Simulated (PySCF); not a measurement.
C2H7Sb, singlet, at a GFN2-xTB geometry (all electrons, no relativity); CASSCF(6,5)/STO-3G (PySCF).

Starting point, a job that works:

Here is a job for PySCF.
```python
from pyscf import gto, scf, mcscf
import numpy

mol = gto.M(
    atom='''
Sb   -0.15700616   -0.22770019    0.29229041
H    -0.84819934   -1.24264275   -0.89840329
C    -0.84289867    1.55354478   -0.72647581
H    -0.59500812    1.49643892   -1.78027621
H    -0.36484457    2.42514410   -0.29313831
H    -1.91613851    1.65322108   -0.61476696
C     1.75651243   -0.22726542   -0.71746859
H     1.61870682   -0.02013772   -1.77260547
H     2.23653019   -1.19169821   -0.60037756
H     2.39458494    0.53470814   -0.28357662
''',
    basis='sto-3g',
    verbose=3,
)

mf = scf.RHF(mol)
mf.kernel()
mc = mcscf.CASSCF(mf, 5, 6)
mc.fix_spin_(ss=0.0)
mc.kernel()
occ = numpy.linalg.eigvalsh(mc.fcisolver.make_rdm1(mc.ci, mc.ncas, mc.nelecas))[::-1]
ss = mc.fcisolver.spin_square(mc.ci, mc.ncas, mc.nelecas)[0]
print('natural occupations', occ.round(4), ' <S^2>', round(ss, 4))
```

It converges to -6330.29241 Eh.

Edit:
```diff
 mf.kernel()
-mc = mcscf.CASSCF(mf, 5, 6)
+mc = mcscf.CASSCF(mf, 5, 7)
 mc.fix_spin_(ss=0.0)
```

Task: What does the program do after this edit?

Result: The active electrons leave an odd number for the core. The run stops with an error: `AssertionError`.

Edit:
```diff
 mf.kernel()
-mc = mcscf.CASSCF(mf, 5, 6)
+mc = mcscf.CASSCF(mf, 6, 5)
 mc.fix_spin_(ss=0.0)
```

Task: What does the program do after this edit?

Result: The numbers of orbitals and electrons are swapped; PySCF takes orbitals first. The run stops with an error: `AssertionError`.
